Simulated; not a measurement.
A set of 12 reactions (group exchange), with CCSD(T)/CBS values in kJ/mol:

```
                                                                              reaction      ΔE
                           `N[SiH2]B[CH2][AlH2]` + `OI` → `OB[CH2][AlH2]` + `N[SiH2]I`  -366.0
                       `O[SiH](O)/C=C\[SiH2]Cl` + `BC` → `CB[SiH2]Cl` + `C=C[SiH](O)O`    20.1
                          `C#C[SiH2]P` + `[AlH2][SiH3]` → `C#C[SiH2][AlH][SiH3]` + PH₃    -2.3
                                      `N[SiH](F)CF` + `FCBr` → `FCC(F)Br` + `N[SiH2]F`     5.7
                 `[BH2][Ge]([F])([F])[AlH2]` + CH₄ → `[CH3][Ge]([F])([F])[AlH2]` + BH₃    -7.3
       `C=C([SiH3])S` + `C[CH2][GeH]([F])[Cl]` → `C[CH2][GeH]([SiH3])[Cl]` + `C=C(F)S`   134.3
                           `C[CH](F)[AlH2]` + `[Cl][InH2]` → `[AlH2][InH][Cl]` + `CCF`   -89.5
`[AlH2][SiH]([SiH3])Cl` + `C[CH2][GeH3]` → `[AlH2][CH2][CH2][GeH3]` + `[SiH3][SiH2]Cl`    22.6
                                           `OC(F)S[SiH3]` + CH₄ → `CC(F)S[SiH3]` + H₂O   -13.0
                                `C[NH][InH][CH3]` + `C#N` → `[CH3][InH][C]#N` + CH₃NH₂   -32.1
                        `N[BH][Al]([Cl])[Cl]` + `N#CN` → `N#[C][Al]([Cl])[Cl]` + `NBN`  -209.5
                 `Cl[SiH]1[SiH2]S1` + `[NH2][AlH2]` → `[NH2][AlH][SiH]1[SiH2]S1` + HCl    63.0
```

Computed with an electronic-structure code on PBE0-D4/def2-TZVP structures; ΔE is electronic, products minus reactants. CBS: MP2 limit from def2 TZ/QZ plus the TZ coupled-cluster correction, frozen cores. This one scheme is used for every species. DFT in def2-TZVPP. B3LYP here is the variant with VWN-RPA as its local correlation; programs differ in this. def2 core potentials past Kr. For Br, Ge, I, In outer-core shells are correlated without core-valence functions, which leaves a few kJ/mol of doubt a bond. Scalar relativity is left out up to krypton. One conformer a species, not always the lowest. Close contacts that the SMILES don't draw, and that count in the energies: H···Al 1.86 Å in `N[SiH2]B[CH2][AlH2]`.

**Question.** Give the mean, mean absolute and largest difference (level minus CCSD(T)/CBS, kJ/mol) for: r2SCAN-D4, PBE0-D4, ωB97M-V, B2PLYP, PBE, r2SCAN, PBE0, B3LYP, HF/def2-TZVPP, MP2/def2-TZVPP, CCSD/def2-TZVPP, HF/def2-QZVPP, SCS-MP2/def2-QZVPP, CCSD/CBS(def2). (Estimate.)

**Answer.** Computed: 
| level | mean | mean absolute | largest |
| --- | --- | --- | --- |
| r2SCAN-D4 | 1.2 | 7.5 | -20.3 |
| PBE0-D4 | 0.7 | 10.5 | 28.0 |
| ωB97M-V | 1.2 | 6.0 | 10.4 |
| B2PLYP | 1.0 | 4.4 | -11.5 |
| PBE | 3.3 | 14.9 | 35.9 |
| r2SCAN | 1.1 | 7.6 | -19.1 |
| PBE0 | 0.4 | 10.4 | 27.2 |
| B3LYP | 2.0 | 7.6 | 16.1 |
| HF/def2-TZVPP | -3.4 | 17.7 | -73.2 |
| MP2/def2-TZVPP | -1.9 | 6.0 | -21.4 |
| CCSD/def2-TZVPP | -1.4 | 3.3 | -12.6 |
| HF/def2-QZVPP | -3.0 | 17.8 | -69.7 |
| SCS-MP2/def2-QZVPP | -0.1 | 6.7 | -15.8 |
| CCSD/CBS(def2) | -0.8 | 2.9 | -11.7 |

The largest T1 diagnostic in the set is 0.015, for `C#C[SiH2][AlH][SiH3]` (customary mark 0.02).

CCSD(T)/CBS is a level of theory with its own doubt, and the functionals carry their triple-zeta basis error, so these figures describe this set and don't rank the functionals.

Wall-clock times of runs on species here (2 to 14 atoms): PBE0-D4/def2-TZVPP single point (47 runs), 0.2 to 14 s each on 2 to 4 threads, plus one NVIDIA H100 GPU for one of the runs; B97M-V/def2-TZVPP single point (40 runs), 0.55 to 25 s each on 2 to 4 threads; CCSD(T)/def2-QZVPP single point (14 runs), 0.95 to 77 s each on 2 to 4 threads, plus one NVIDIA H100 GPU for 4 of the runs; PBE0-D4/def2-TZVP relaxation (47 runs), 0.65 s to 3.8 min each on 2 to 4 threads, plus one NVIDIA H100 GPU for 3 of the runs; MP2/def2-QZVPP single point (33 runs), 3.7 to 37 s each on 2 to 4 threads, plus one NVIDIA H100 GPU for 3 of the runs; PBE0-D4/def2-TZVP vibrational analysis (39 runs), 0.8 s to 4.3 min each on 2 to 4 threads. They ran on various AMD EPYC, Arm Neoverse and Intel Xeon processors (where recorded). Some hosts and some GPUs were shared with other jobs. The program was a development build.
